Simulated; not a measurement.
Reactions of CH6AlClSi, SMILES `[CH3][AlH][SiH2]Cl`.

Gas-phase electronic energies from the program, PBE0-D4/def2-TZVP geometries. CCSD(T)/CBS adds triple-zeta CCSD(T) − MP2 to the extrapolated MP2 energy (def2 sets, frozen cores). This one scheme is used for every species. Functionals use def2-TZVPP. def2 core potentials past Kr. For Ge, Sb, Y outer-core shells are correlated without core-valence functions, which leaves a few kJ/mol of doubt a bond. Scalar relativity is left out up to krypton. One conformer a species, not always the lowest. Close contacts that the SMILES don't draw, and that count in the energies: H···Al 1.98 Å in `[CH3][AlH][SiH2]S[SiH3]`.

```tsv
reaction	CCSD/CBS(def2) (eV)	ωB97X-V (eV)	CCSD(T)/CBS(def2) (eV)
`[CH3][AlH][SiH2]Cl` + `[CH3][Y]([F])[Cl]` → `[CH3][AlH][SiH2]C` + `[F][Y]([Cl])[Cl]`	-1.57	-1.58	-1.56
`[CH3][AlH][SiH2]Cl` + `N=C(O)CO` → `[CH3][AlH][OH]` + `N=C(O)C[SiH2]Cl`	-2.51	-2.40	-2.51
`[CH3][AlH][SiH2]Cl` + `BCB(C)C` → `B[CH2][AlH][CH3]` + `CB(C)[SiH2]Cl`	0.01	0.00	-0.01
`[CH3][AlH][SiH2]Cl` + `[OH][GeH]([F])[SH]` → `C[O][GeH]([F])[SH]` + `[AlH2][SiH2]Cl`	1.07	0.99	1.07
`[CH3][AlH][SiH2]Cl` + `[SiH3][S][SbH][SiH3]` → `[CH3][AlH][SiH2]S[SiH3]` + `[SiH3][SbH][Cl]`	0.09	0.03	0.06
`[CH3][AlH][SiH2]Cl` + `[F][AlH2]` → `[CH3][AlH][AlH][F]` + `[SiH3]Cl`	0.00	0.02	0.02
`[CH3][AlH][SiH2]Cl` + `[NH2][Ge][OH]` → `C[O][Ge][NH2]` + `[AlH2][SiH2]Cl`	1.01	0.95	1.02
`[CH3][AlH][SiH2]Cl` + `[SH][GeH3]` → `[CH3][AlH][S][GeH3]` + `[SiH3]Cl`	-1.33	-1.29	-1.35
`[CH3][AlH][SiH2]Cl` + `C[SiH2]OC(F)(F)F` → `FC(F)(F)[SiH2]Cl` + `[CH3][AlH][O][SiH2]C`	-1.58	-1.46	-1.58
`[CH3][AlH][SiH2]Cl` + `CN[SiH2]O` → `CN([SiH2]O)[SiH2]Cl` + `[CH3][AlH2]`	-0.64	-0.64	-0.65
```

Largest T1 diagnostic: 0.014, for `C[O][Ge][NH2]`.

Wall times of runs on species here (4 to 15 atoms): PBE0-D4/def2-TZVPP single point (29 runs), 0.3 to 9.6 s each on 2 to 4 threads, plus one NVIDIA H100 GPU for 3 of the runs; PBE0-D4/def2-TZVP vibrational analysis (21 runs), 3 s to 5.8 min each on 2 to 4 threads. They ran on various AMD EPYC and Arm Neoverse processors (where recorded). Some hosts and some GPUs were shared, so the times are rough. The program was a development build.
